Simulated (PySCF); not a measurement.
Al, quartet.

The PySCF input:
```python
from pyscf import gto, scf, dft

mol = gto.M(
    atom='''
Al    0.000000    0.000000    0.000000
''',
    basis='6-31g',
    charge=0,
    spin=3,
    verbose=4,
)

mf = dft.UKS(mol)
mf.xc = 'blyp'
mf.kernel()
```

Question: What does this run give for the number of basis functions, <S^2>, dipole moment, total energy, HOMO energy?

Answer: 
The number of basis functions is 13 and the <S^2> is 3.750. The dipole moment is 0.00 D, the total energy comes out as -242.2090 Eh and the HOMO energy is -3.54 eV.

These values belong to the state on which the SCF converged, which isn't shown to be the lowest.
